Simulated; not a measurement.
The numbers below are computed, except where a source is named.
Charge is removed step by step from the 7s1/2 level of Pa+, starting from [Rn] 5f2 7s2. Code: a radial shooting solver on a logarithmic mesh with Libxc functionals. Model: Dirac Kohn-Sham, LDA (Slater exchange, Perdew-Wang correlation), spin-unpolarised, spherical densities, finite nucleus; open shells fill j = l - 1/2 first; Fermi nuclear charge, rms radius 5.6995 fm.

removed (e)  E - E(0) (eV)  eigenvalue (eV)  E minus straight line (eV)
0                    0.000           -9.928                       0.000
0.1                  1.021          -10.484                      -0.256
0.2                  2.097          -11.044                      -0.456
0.3                  3.230          -11.608                      -0.599
0.4                  4.419          -12.177                      -0.686
0.5                  5.665          -12.748                      -0.716
0.6                  6.969          -13.324                      -0.689
0.7                  8.330          -13.902                      -0.604
0.8                  9.749          -14.484                      -0.461
0.9                 11.227          -15.068                      -0.260
1                   12.763          -15.654                       0.000

Removing the whole electron costs 12.763 eV by Delta-SCF, against 9.928 eV from minus the eigenvalue at the starting occupation. Slater's transition state (half an electron removed) gives 12.748 eV. Integrating minus the eigenvalue over the occupation (Janak's theorem) gives 12.763 eV. The mean slope of the eigenvalue, de/dn, is 5.73 eV per electron.

Run times: 11 timed runs behind this needed 0.21 to 0.22 s of wall time each (median 0.21 s), on one thread (processor not recorded).
